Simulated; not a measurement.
Reactions of C$_{3}$H$_{7}$ClOSi (`CC(C)O[Si]Cl`).

Isolated molecules relaxed with PBE0-D4/def2-TZVP; ΔE leaves out vibrations. CCSD(T)/CBS adds triple-zeta CCSD(T) − MP2 to the extrapolated MP2 energy (def2 sets, frozen cores). This one scheme is used for every species, atoms too. For atomizations the MP2-based limit and the directly extrapolated one differ by several kJ/mol either way, and by 10 to 25 for some Ge, Se and Sn compounds, so smaller differences from it don't rank the levels. DFT in def2-TZVPP. No spin–orbit coupling; open shells (•) take unrestricted orbitals. Spin–orbit coupling would lower the free atoms: a little for C, Cl, O, Si. def2 core potentials past Kr. For Ga, In, Ta outer-core shells are correlated without core-valence functions, so the limit isn't a true one: a few kJ/mol of doubt a bond, and 10 to 20 or more in all where bonds break to atoms. Scalar relativity is left out up to krypton. One conformer a species, not always the lowest.

```json
{"reaction": "`CC(C)O[Si]Cl` + `[NH2][InH2]` → `[SiH]Cl` + `CC(C)[O][InH][NH2]`", "ωB97X-V (kcal/mol)": "35.6", "PBE-D4 (kcal/mol)": "35.2", "r2SCAN-D4 (kcal/mol)": "36.3", "CCSD/CBS(def2) (kcal/mol)": "32.9", "CCSD(T)/CBS(def2) (kcal/mol)": "32.8"}
{"reaction": "`CC(C)O[Si]Cl` + `C[O][In]([CH3])[SH]` → `C[Si]Cl` + `C[O][In]([SH])[O]C(C)C`", "ωB97X-V (kcal/mol)": "30.5", "PBE-D4 (kcal/mol)": "29.8", "r2SCAN-D4 (kcal/mol)": "30.5", "CCSD/CBS(def2) (kcal/mol)": "29.7", "CCSD(T)/CBS(def2) (kcal/mol)": "29.3"}
{"reaction": "`CC(C)O[Si]Cl` → 3 C• + Cl• + 7 H• + O• + Si•", "ωB97X-V (kcal/mol)": "1217.3", "PBE-D4 (kcal/mol)": "1239.2", "r2SCAN-D4 (kcal/mol)": "1217.5", "CCSD/CBS(def2) (kcal/mol)": "1197.1", "CCSD(T)/CBS(def2) (kcal/mol)": "1215.3"}
{"reaction": "`CC(C)O[Si]Cl` + H–F → `CC(C)O[Si]F` + HCl", "ωB97X-V (kcal/mol)": "-10.6", "PBE-D4 (kcal/mol)": "-7.4", "r2SCAN-D4 (kcal/mol)": "-9.3", "CCSD/CBS(def2) (kcal/mol)": "-9.7", "CCSD(T)/CBS(def2) (kcal/mol)": "-8.9"}
{"reaction": "`CC(C)O[Si]Cl` + `[F][GaH2]` → `F[Si]Cl` + `CC(C)[O][GaH2]`", "ωB97X-V (kcal/mol)": "4.6", "PBE-D4 (kcal/mol)": "4.1", "r2SCAN-D4 (kcal/mol)": "4.4", "CCSD/CBS(def2) (kcal/mol)": "3.1", "CCSD(T)/CBS(def2) (kcal/mol)": "3.0"}
{"reaction": "`CC(C)O[Si]Cl` → `O[Si]Cl` + `C=CC`", "ωB97X-V (kcal/mol)": "21.5", "PBE-D4 (kcal/mol)": "19.4", "r2SCAN-D4 (kcal/mol)": "20.1", "CCSD/CBS(def2) (kcal/mol)": "17.4", "CCSD(T)/CBS(def2) (kcal/mol)": "18.0"}
{"reaction": "`CC(C)O[Si]Cl` + NH₃ → `CC(C)O[Si]N` + HCl", "ωB97X-V (kcal/mol)": "9.6", "PBE-D4 (kcal/mol)": "11.3", "r2SCAN-D4 (kcal/mol)": "10.2", "CCSD/CBS(def2) (kcal/mol)": "9.5", "CCSD(T)/CBS(def2) (kcal/mol)": "9.8"}
{"reaction": "`CC(C)O[Si]Cl` → `[SiH]Cl` + `CC(C)=O`", "ωB97X-V (kcal/mol)": "57.9", "PBE-D4 (kcal/mol)": "55.9", "r2SCAN-D4 (kcal/mol)": "58.3", "CCSD/CBS(def2) (kcal/mol)": "57.5", "CCSD(T)/CBS(def2) (kcal/mol)": "58.3"}
{"reaction": "`CC(C)O[Si]Cl` + `[NH2][Ta]([NH2])(=[S])[Cl]` → `CC(C)O[Si]N` + `[NH2][Ta](=[S])([Cl])[Cl]`", "ωB97X-V (kcal/mol)": "-6.5", "PBE-D4 (kcal/mol)": "-5.7", "r2SCAN-D4 (kcal/mol)": "-7.3", "CCSD/CBS(def2) (kcal/mol)": "-6.7", "CCSD(T)/CBS(def2) (kcal/mol)": "-7.0"}
{"reaction": "`CC(C)O[Si]Cl` + `C[CH](C)[AlH][Cl]` → `CC(C)[Si]Cl` + `CC(C)[O][AlH][Cl]`", "ωB97X-V (kcal/mol)": "3.5", "PBE-D4 (kcal/mol)": "4.2", "r2SCAN-D4 (kcal/mol)": "3.4", "CCSD/CBS(def2) (kcal/mol)": "2.3", "CCSD(T)/CBS(def2) (kcal/mol)": "2.6"}
```

Largest T1 diagnostic: 0.020, for `[NH2][Ta]([NH2])(=[S])[Cl]`.

Wall times of runs on species here (2 to 19 atoms): PBE-D4/def2-TZVPP single point (23 runs), 0.2 to 10 s each on 2 to 4 threads, plus one NVIDIA H100 GPU for 3 of the runs; PBE0-D4/def2-TZVPP single point (23 runs), 0.15 to 14 s each on 2 to 4 threads, plus one NVIDIA H100 GPU for 3 of the runs; r2SCAN-D4/def2-TZVPP single point (23 runs), 0.5 to 14 s each on 2 to 4 threads, plus one NVIDIA H100 GPU for 3 of the runs; CCSD(T)/def2-TZVPP single point (23 runs), 0.25 s to 30 min each on 2 to 4 threads, plus one NVIDIA H100 GPU for 4 of the runs; PBE0-D4/def2-TZVP relaxation (23 runs), 0.65 s to 6.4 min each on 2 to 4 threads, plus one NVIDIA H100 GPU for 4 of the runs; PBE0-D4/def2-TZVP vibrational analysis (21 runs), 1.2 s to 12 min each on 2 to 4 threads, plus one NVIDIA H100 GPU for 3 of the runs. They ran on various AMD EPYC, Arm Neoverse and Intel Xeon processors (where recorded). Some hosts and some GPUs were shared with other jobs. The program was a development build.
